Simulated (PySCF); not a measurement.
Series: adamantane-like sesquioxide and sesquichalcogenide cages. Gas-phase values, no solvent. Each species was relaxed from one start; no search for lower structures was made at this level. Multiplicities of some members were assumed. In the def2 sets, heavy atoms carry core potentials.

Calculation: B3LYP-D3(BJ)/def2-SVP in PySCF. All candidates: neutral, multiplicity 1. B3LYP has the VWN-RPA correlation part, as in Gaussian. 

The HOMO–LUMO gap is 2.45 eV and the LUMO comes out as -4.92 eV. The HOMO is -7.37 eV.

**Question.** Name which member has these values.
A. In4O6
B. Al4O6
C. P4O6
D. Sb4S6

**Answer.** A, In4O6. The others give P4O6: 6.45 eV, -1.52 eV, -7.97 eV; Al4O6: 4.33 eV, -3.28 eV, -7.62 eV; Sb4S6: 4.12 eV, -2.89 eV, -7.01 eV
